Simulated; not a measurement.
Reaction (substitution at a C–Se bond): `N=C(Cl)[SeH]` + NH₃ → `N=C(N)Cl` + H₂Se

Computed with an electronic-structure code on PBE0-D4/def2-TZVP structures; ΔE is electronic, products minus reactants. CBS: MP2 limit from def2 TZ/QZ plus the TZ coupled-cluster correction, frozen cores. This one scheme is used for every species. Functionals use def2-TZVPP. B3LYP here is the variant with VWN-RPA as its local correlation; programs differ in this. HSE06 is defined as in plane-wave codes. For Se outer-core shells are correlated without core-valence functions, which leaves a few kJ/mol of doubt a bond. Scalar relativity is left out up to krypton. Each species was taken in one conformer, which may not be the lowest.

`N=C(Cl)[SeH]`:

Cartesian coordinates in Å:
```
N -0.449 -1.120 -0.926
C 0.091 -0.161 -0.340
Cl 1.454 0.623 -1.073
Se -0.448 0.567 1.351
H -1.238 -1.509 -0.414
H 0.589 1.601 1.401
```

NH₃:

Cartesian coordinates in Å:
```
N 0.014 0.240 0.148
H 0.928 -0.062 -0.167
H -0.376 -0.517 0.695
H -0.566 0.339 -0.676
```

`N=C(N)Cl`:

Cartesian coordinates in Å:
```
N -1.010 -0.709 0.666
C -0.006 -0.068 0.276
N 0.097 0.541 -0.931
Cl 1.447 0.206 1.251
H -0.927 -1.043 1.617
H -0.610 0.295 -1.603
H 1.009 0.777 -1.275
```

H₂Se:

Z-matrix (Å, degrees):
```
Se
H 1 1.467
H 1 1.467 2 91.2
```

```csv
level,ΔE (kJ/mol),difference from CCSD(T)/CBS
LDA (SPW92),-55.7,-22.5
PBE-D4,-39.4,-6.2
revPBE-D4,-36.5,-3.3
r2SCAN-D4,-45.0,-11.8
B97M-V,-43.8,-10.6
PBE0-D4,-45.1,-11.9
B3LYP-D4,-41.7,-8.5
r2SCANh-D4,-46.4,-13.2
HSE06-D4,-44.7,-11.5
BHLYP-D4,-47.0,-13.8
CAM-B3LYP-D4,-49.8,-16.6
ωB97X-V,-46.4,-13.2
ωB97M-V,-44.1,-10.9
B2PLYP,-40.9,-7.7
PBE-QIDH,-43.7,-10.5
PBE,-42.0,-8.8
BLYP,-41.0,-7.8
r2SCAN,-45.4,-12.2
PBE0,-47.3,-14.1
B3LYP,-46.2,-13.0
r2SCANh,-47.0,-13.8
r2SCAN0,-49.3,-16.1
HSE06,-46.9,-13.7
BHLYP,-52.3,-19.1
CAM-B3LYP,-52.3,-19.1
LC-ωPBE,-51.8,-18.6
RPA@PBE/def2-TZVPP,-33.3,-0.1
HF/def2-SVP,-78.2,-45.0
MP2/def2-SVP,-59.5,-26.3
CCSD/def2-SVP,-62.9,-29.7
CCSD(T)/def2-SVP,-60.3,-27.1
HF/def2-TZVPP,-58.4,-25.2
SCS-MP2/def2-TZVPP,-32.8,0.4
CCSD/def2-TZVPP,-38.2,-5.0
CCSD(T)/def2-TZVPP,-34.7,-1.5
HF/def2-QZVPP,-57.7,-24.5
MP2/def2-QZVPP,-30.1,3.1
SCS-MP2/def2-QZVPP,-31.9,1.3
HF/CBS(def2),-57.6,-24.4
CCSD/CBS(def2),-36.7,-3.5
CCSD(T)/CBS,-33.2,0
```

Largest T1 diagnostic among the species: 0.013.

From PBE to PBE0 (25 % exact exchange), in def2-TZVPP and without D4, ΔE moves by −5.4 kJ/mol. In def2-TZVPP, CCSD(T) changes the Hartree–Fock value by +23.7 kJ/mol (the triples alone add +3.5 kJ/mol) and MP2 changes it by +27.1 kJ/mol. The D4 term adds +4.5 kJ/mol with B3LYP and +2.3 kJ/mol with PBE0; it sums over pairs of atoms, weighted by their polarisabilities, and B3LYP, whose exchange is more repulsive, gets the larger term.

CCSD(T)/CBS has its own doubt, a few kJ/mol and more with outer-core shells, so smaller differences from it don't rank the levels.

Wall times of runs on species here (3 to 7 atoms): revPBE-D4/def2-TZVPP single point (4 runs), 0.45 to 2.5 s each; LC-wPBE/def2-TZVPP single point (4 runs), 0.72 to 3.2 s each; B3LYP-D4/def2-TZVPP single point (4 runs), 0.81 to 6 s each; wB97X-V/def2-TZVPP single point (4 runs), 1.3 to 10 s each; PBE0-D4/def2-TZVP relaxation (4 runs), 2.4 to 34 s each; PBE0-D4/def2-TZVP vibrational analysis (4 runs), 4.5 s to 2.1 min each. They ran on 2 threads of various AMD EPYC, Arm Neoverse and Intel Xeon processors. The hosts were shared with other jobs. The program was a development build.
